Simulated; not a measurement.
Cd III, configuration [Ar] 3d10 4s2 4p4 4d10 5p2 (not the ground configuration).

Calculated with a radial shooting solver on a logarithmic mesh with Libxc functionals: scalar-relativistic Kohn-Sham, SCAN, spin-polarised, spherical densities, finite nucleus; open shells are filled with parallel spins first (spin-orbit coupling, left out, can overturn this in heavy ions); meta-GGA in the generalised Kohn-Sham scheme; Fermi nuclear charge, rms radius 4.6087 fm.

Energy parts (Ry):
part                        energy
total                 -11178.02636
kinetic                11631.83907
electron-nucleus      -26907.78327
Hartree                 4405.25384
exchange-correlation    -307.33600

Orbitals (lengths in bohr, moments of r in powers of bohr; <r^-3> diverges for s and p1/2):
| orbital | occ. | eigenvalue (Ry) | <r^-3> | <r^4> | <r> |
|---|---|---|---|---|---|
| 1s up | 1 | -1956.381 | - | 4.071e-06 | 0.03040 |
| 1s down | 1 | -1956.330 | - | 4.071e-06 | 0.03040 |
| 2s up | 1 | -294.0519 | - | 0.0007169 | 0.1316 |
| 2s down | 1 | -294.0256 | - | 0.0007166 | 0.1315 |
| 2p up | 3 | -263.9123 | 4070 | 0.0005156 | 0.1149 |
| 2p down | 3 | -263.8640 | 4070 | 0.0005155 | 0.1149 |
| 3s up | 1 | -57.60534 | - | 0.03265 | 0.3573 |
| 3s down | 1 | -57.56880 | - | 0.03257 | 0.3573 |
| 3p up | 3 | -47.62537 | 739.5 | 0.03493 | 0.3564 |
| 3p down | 3 | -47.57586 | 738.4 | 0.03481 | 0.3564 |
| 3d up | 5 | -32.06790 | 100.9 | 0.03307 | 0.3345 |
| 3d down | 5 | -32.00837 | 100.9 | 0.03286 | 0.3344 |
| 4s up | 1 | -10.74151 | - | 1.072 | 0.8681 |
| 4s down | 1 | -10.40172 | - | 1.091 | 0.8708 |
| 4p up | 3 | -7.73525 | 129.9 | 1.545 | 0.9375 |
| 4p down | 1 | -7.43455 | 128.2 | 1.585 | 0.9430 |
| 4d up | 5 | -3.33603 | 12.48 | 4.285 | 1.148 |
| 4d down | 5 | -3.11972 | 12.14 | 4.357 | 1.157 |
| 5p up | 2 | -1.44294 | 14.09 | 95.94 | 2.672 |

The highest occupied level is 5p up at -19.632 eV. Summed over all electrons, <r^2> = 40.06 bohr^2, which gives a Langevin (diamagnetic) susceptibility term of -31.7 x 10^-6 cm^3/mol. The spin density at the nucleus is 3.590 e/bohr^3 (1s -1.562, 2s 0.758, 3s 3.195, 4s 1.199). Spin moment in Bohr magnetons: 4.

Empty levels of this run are not shown, since the potential may be unsettled where no density lies.

Time and hardware: the run behind this needed 0.21 s on one thread (processor not recorded).
